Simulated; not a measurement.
Abridged output of a molecular run:

```
Functional definition: HF
1437 factors; integrals over basis functions are off by at most 9.0e-4 eV
mean field evaluation 1: about -72838.4651 eV, gradient 3.9e1 eV
mean field evaluation 2: about -72838.6962 eV, gradient 3.9e1 eV
mean field evaluation 4: about -72842.0550 eV, gradient 4.1e0 eV
mean field evaluation 8: about -72842.1230 eV, gradient 2.5e-1 eV
mean field evaluation 16: about -72842.1234 eV, gradient 1.5e-6 eV
mean field -72842.12339362 eV, -2676.8986605511 hartree, gradient 1.5e-6 eV, S^2 0.000000; 0 other end points of the search recorded, 0 dependent functions left out
13 core orbitals not correlated: weight in the atoms' cores, before any rotation towards them, 1.000 or more for the frozen orbitals, at most 0.000 for the correlated occupied ones
reference -72842.12339362 eV, -2676.8986605511 hartree; 21, 21 occupied and 194, 194 virtual orbitals, 1437 factors
second order -30.26412398 eV of doubles, -0.00000000 eV of singles
cycle   1  -30.09916878 eV  change    1.6e-1 eV  update   1.1e-1
cycle   2  -30.78162869 eV  change   -6.8e-1 eV  update   3.3e-2
cycle   3  -30.91970852 eV  change   -1.4e-1 eV  update   1.6e-2
cycle   4  -30.90345199 eV  change    1.6e-2 eV  update   3.5e-3
cycle   5  -30.90179163 eV  change    1.7e-3 eV  update   1.6e-3
cycle   6  -30.90280896 eV  change   -1.0e-3 eV  update   5.2e-4
cycle   7  -30.90254366 eV  change    2.7e-4 eV  update   2.3e-4
cycle   8  -30.90239981 eV  change    1.4e-4 eV  update   6.8e-5
cycle   9  -30.90243287 eV  change   -3.3e-5 eV  update   2.9e-5
perturbative correction -1.09621922 eV, -0.0402853134 hartree
Total energy: -72874.12204572 eV, -2678.0745893261 hartree
```

Its atoms:

Z-matrix (Å, degrees):
```
C
C 1 1.500
H 1 1.088 2 109.9
H 1 1.089 2 110.1 3 -120.4
H 1 1.093 2 108.5 3 120.1
F 2 1.356 1 110.2 3 -60.0
F 2 1.353 1 109.8 3 -177.2
Se 2 1.977 1 115.0 3 58.4
H 8 1.468 2 93.0 1 59.7
```

Problem. Which basis set was used?
A. def2-QZVPP
B. def2-SVPD
C. def2-TZVPP
D. def2-TZVPPD

Solution. C. It gives 228 functions.

Problem. Write the keys of the input that set method, charge and spin (a neutral closed shell needs none for the last two).

Solution. 
```yaml
correlation: {method: ccsd_t}
```

Wall-clock times of runs on this molecule (9 atoms): CCSD(T)/def2-SVP single point, 4.5 s; CCSD(T)/def2-TZVPP single point, 83 s. They ran on 4 threads of Intel Xeon Platinum 8581C. The hosts were shared with other jobs. The program was a development build.
